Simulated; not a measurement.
`O=CB(O)O`. The species carries charge 0 and has multiplicity 1.

```xyz
8

O     1.999    0.015    0.377
C     1.084   -0.531   -0.201
B    -0.402    0.054   -0.033
O    -1.431   -0.545   -0.672
O    -0.559    1.140    0.756
H     1.291   -1.421   -0.833
H    -2.279   -0.121   -0.507
H     0.297    1.408    1.114
```

What are the harmonic wavenumbers in cm⁻¹ at PBE0-D4/def2-TZVP (finite differences of forces, unscaled)? (Estimate.)

Computed: 139, 200, 379, 468, 555, 623, 676, 795, 965, 1009, 1042, 1341, 1413, 1517, 1784, 2904, 3794, 3861.

Is this a minimum?

Yes, all 18 modes are real.

Give the ideal-gas thermochemistry at 298.15 K and 1 bar (rigid rotor, harmonic oscillator; point group Cs, symmetry number 1).

Zero-point energy 140.3 kJ/mol; H(298) − E = 156.8 kJ/mol; entropy 304.8 J/(mol·K), of which translation 162.5, rotation 106.5, vibration 35.8; G(298) − E = 65.9 kJ/mol.

Rotational constants (cm⁻¹)?

0.3321, 0.1329, 0.09494.

Wall times of runs on this molecule (8 atoms): PBE0-D4/def2-TZVP relaxation, 15 s; PBE0-D4/def2-TZVP vibrational analysis, 63 s. They ran on 2 threads of Intel Xeon 6975P-C. The hosts were shared with other jobs. The program was a development build.
